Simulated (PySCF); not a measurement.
# Nuclear quadrupole coupling in `NCc1cccc(F)c1`

C₇H₈FN.
Numbering: `[NH2:1][CH2:2][c:3]1[cH:4][cH:5][cH:6][c:7]([F:8])[cH:9]1` (hydrogens: H10, H11 on N1; H12, H13 on C2; H14 on C4; H15 on C5; H16 on C6; H17 on C9)

Structure used (PBE0-D3(BJ)/def2-SVP), in Å, numbered top down from 1:
```xyz
17
C7H8FN angstrom
N     -2.7115    0.0748    0.4815
C     -1.7915    0.0176   -0.6418
C     -0.3264    0.0487   -0.2695
C      0.3534    1.2655   -0.1372
C      1.6822    1.2971    0.2813
C      2.3598    0.1157    0.5748
C      1.6783   -1.0873    0.4368
F      2.3166   -2.2263    0.7050
C      0.3541   -1.1383    0.0215
H     -2.5277   -0.7006    1.1166
H     -2.5373    0.9192    1.0250
H     -2.0128    0.8620   -1.3146
H     -2.0031   -0.8986   -1.2169
H     -0.1652    2.1992   -0.3724
H      2.2031    2.2531    0.3750
H      3.4016    0.1090    0.8995
H     -0.1329   -2.1118   -0.0777
```

Field gradients from the PBE0/pcSseg-1 density (PySCF, non-relativistic), principal values in atomic units, ordered |Vxx| ≤ |Vyy| ≤ |Vzz|:

```json
{"atom": "N1", "Vxx": "0.4680", "Vyy": "0.6650", "Vzz": "-1.1330"}
```

Task: Find the asymmetry η = (Vxx − Vyy)/Vzz and the couplings χ = eQV/h (234.96 MHz × Q in barn × V in au), with Q(14N) = 0.02044 b.

Result: 
```json
{"atom": "N1", "environment": "primary amine nitrogen", "nucleus": "14N", "η": "0.17", "χzz (MHz)": "-5.44", "χxx (MHz)": "2.25", "χyy (MHz)": "3.19"}
```

The tensor is traceless: Vxx + Vyy + Vzz = 0.

Task: What is Vzz at N1 in SI units (1 au = 9.71736 × 10²¹ V/m²)?

Result: -1.1330 au = -11.010 × 10²¹ V/m².

Task: What couplings would deuterons (Q(2H) = 0.00286 b) have in place of the hydrogens, at this geometry?

Result: 
```tsv
atom	bonded to	bond length (Å)	Vzz (au)	η	χzz (kHz)
H10	N1	1.019	0.3853	0.17	259
H11	N1	1.019	0.3853	0.17	259
H12	C2	1.102	0.2816	0.02	189
H13	C2	1.102	0.2815	0.02	189
H14	C4	1.094	0.3025	0.08	203
H15	C5	1.093	0.3031	0.06	204
H16	C6	1.091	0.3065	0.07	206
H17	C9	1.093	0.3031	0.08	204
```

Isolated species at its PBE0-D3(BJ)/def2-SVP geometry (one conformer only). A larger basis could move these couplings by a tenth or more.

Timing: the PBE0/pcSseg-1 NMR shielding run behind this (17 atoms in its input) took 45 s on one thread (processor not recorded).
